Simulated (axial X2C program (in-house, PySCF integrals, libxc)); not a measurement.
**Ω levels of SPaS from open-shell CI on f(δφ)1 f(π)0**

Calculated with an in-house all-electron X2C program for linear molecules (integrals from PySCF): two-component X2C with atomic mean-field Coulomb and Gaunt terms, basis S dyall-v2z, Pa dyall-v2z (cores contracted in-house). Orbitals come from Hartree–Fock averaged over the configuration Pa f(δφ)1 f(π)0; CI then distributes these electrons over the f(δφ), f(π) shells of Pa.

S–Pa–S held linear, both bonds 2.450 Å (near the minimum of the configuration average).

Active spinors (ω > 0):

```csv
shell,ω,ε (eV),character
f(δφ),5/2,2.94,100% Pa f
f(δφ),3/2,3.00,99% Pa f
f(δφ),7/2,3.41,100% Pa f
f(δφ),5/2,3.47,100% Pa f
f(π),1/2,4.73,"85% Pa f, 6% S p, 4% Pa p"
f(π),3/2,4.82,"82% Pa f, 10% Pa p"
```

Lowest levels of this model:

```
  Ω  energy (cm⁻¹)    g∥  configuration
5/2              0  4.13    100% f(δφ)1
3/2           2907  2.14    100% f(δφ)1
7/2           4644  8.00    100% f(δφ)1
5/2           6968  5.87    100% f(δφ)1
```

g∥ is the magnitude of 2⟨Lz + ge Sz⟩ for the +Ω component.

(1) From Ω and g∥ of the lowest level, whose 2⟨Lz + ge Sz⟩ is positive, find ⟨Sz⟩ and ⟨Lz⟩ (ge = 2.0023).

Occupations of the active spinors in the lowest level by ω, shell by shell in order of energy: -7/2: 0.00; -5/2: 0.00 0.00; -3/2: 0.00 0.00; -1/2: 0.00; 1/2: 0.00; 3/2: 0.00 0.00; 5/2: 0.98 0.02; 7/2: 0.00. The leading determinant has weight 0.98 among 2.

This point took 2.9 s on 1 thread of Intel(R) Xeon(R) Platinum 8375C CPU @ 2.90GHz (Ice Lake) (shared host).

There is no dynamic correlation: spin–orbit spacings and, for f shells, spacings inside one term are the most reliable numbers, splittings between terms come out too wide, and energies between configurations are not reliable, so the lowest level need not be the ground state of the molecule. At most 6 roots were kept for each Ω > 0 (twice that for Ω = 0) within 3.5 eV of the lowest, so higher up levels can be missing between those listed; levels with Ω > 0 are doubly degenerate and listed once, Ω = 0 levels singly. States that fill the shells left empty in the average are placed too high. The molecule was held linear; bending was not examined.

## Answers

(1) Ω = ⟨Lz⟩ + ⟨Sz⟩ = 5/2 and ⟨Lz⟩ + ge⟨Sz⟩ = 2.065, so ⟨Sz⟩ = -0.43 and ⟨Lz⟩ = 2.93.
